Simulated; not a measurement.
Geometry optimisation, RKS revPBE-D4/STO-3G.

The input (input.yaml):

```yaml
crystal:
  periodic: [false, false, false]
  atoms:
    - { symbol: "N", position_ang: [2.0731, -2.0736, 0.0162] }
    - { symbol: C, position_ang: [0.9629, -1.3322, 0.0495] }
    - { symbol: O, position_ang: [-0.0476, -1.1033, -0.8455] }
    - { symbol: C, position_ang: [-0.5874, -0.2549, 0.1419] }
    - { symbol: Si, position_ang: [-0.8904, 1.5669, -0.3769] }
    - { symbol: O, position_ang: [0.4617, -0.5267, 1.0076] }
    - { symbol: H, position_ang: [2.5337, -1.914, 0.9048] }
    - { symbol: H, position_ang: [-1.5469, -0.7006, 0.5164] }
    - { symbol: H, position_ang: [-1.3483, 2.4009, 0.8431] }
    - { symbol: H, position_ang: [0.3817, 2.169, -0.8289] }
    - { symbol: H, position_ang: [-1.9272, 1.7116, -1.4078] }
basis:
  gaussian: { orbitals: STO-3G }
hamiltonian:
  xc: revpbe
  dispersion: d4
relax:
  f_tol: 0.02
  max_steps: 40
scf:
  lower_state_search: "off"
output:
  orbitals: {}
```

Launched with:

```bash
$ dft run input.yaml --threads 1 --pin off --max-ram 2048MiB --backend cpu --events-out ev --progress --plain --runs-dir out
```

Problem. Where does it end, and by what steps?

Solution. It converged. Limits of this set-up: minimal basis. After 6 steps the energy has fallen by 1.339 eV; O6 moved furthest, 0.15 Å.

```json
{"step": "0", "energy less start (eV)": "0.0000", "largest force component (eV/Å)": "7.287", "accepted": "yes"}
{"step": "1", "energy less start (eV)": "-1.1493", "largest force component (eV/Å)": "2.522", "accepted": "yes"}
{"step": "2", "energy less start (eV)": "-1.3255", "largest force component (eV/Å)": "0.448", "accepted": "yes"}
{"step": "3", "energy less start (eV)": "-1.3242", "largest force component (eV/Å)": "0.430", "accepted": "no"}
{"step": "4", "energy less start (eV)": "-1.3377", "largest force component (eV/Å)": "0.106", "accepted": "yes"}
{"step": "5", "energy less start (eV)": "-1.3387", "largest force component (eV/Å)": "0.031", "accepted": "yes"}
{"step": "6", "energy less start (eV)": "-1.3388", "largest force component (eV/Å)": "0.010", "accepted": "yes"}
```

```xyz
11
Properties=species:S:1:pos:R:3
N 2.097 -2.063 -0.072
C 1.014 -1.325 0.095
O -0.037 -1.113 -0.881
C -0.689 -0.215 0.161
Si -0.891 1.621 -0.364
O 0.435 -0.488 1.149
H 2.632 -1.975 0.865
H -1.651 -0.680 0.525
H -1.357 2.372 0.794
H 0.394 2.128 -0.822
H -1.881 1.682 -1.431
```

Whether the end is a true minimum wasn't checked by a vibrational analysis.

Run time: 16 s on 1 thread of Arm Neoverse V1 (shared host), peak memory 0.14 GiB.
